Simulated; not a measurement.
Input:

Input:
```yaml
crystal:
  periodic: [false, false, false]
  atoms:
    - {symbol: Sb, position_ang: [0.03332520, -0.02458059, 0.78012705]}
    - {symbol: H, position_ang: [-0.86145912, -1.01178029, -0.28880346]}
    - {symbol: H, position_ang: [-0.46755508, 1.28131623, -0.26281367]}
    - {symbol: H, position_ang: [1.37169458, -0.23335468, -0.23872220]}
basis:
  gaussian:
    orbitals: def2-TZVP
hamiltonian:
  xc: b3lyp
  dispersion: d3bj
total_charge: -1
magnetization: {spin_polarized: true, initial_magnetization: 1}
relax: {f_tol: 0.002, max_steps: 150}
```

Q: Which total energy does the run end on?

A: -242.08489 Eh (B3LYP-D3(BJ)/def2-TZVP). The basis has 68 functions.
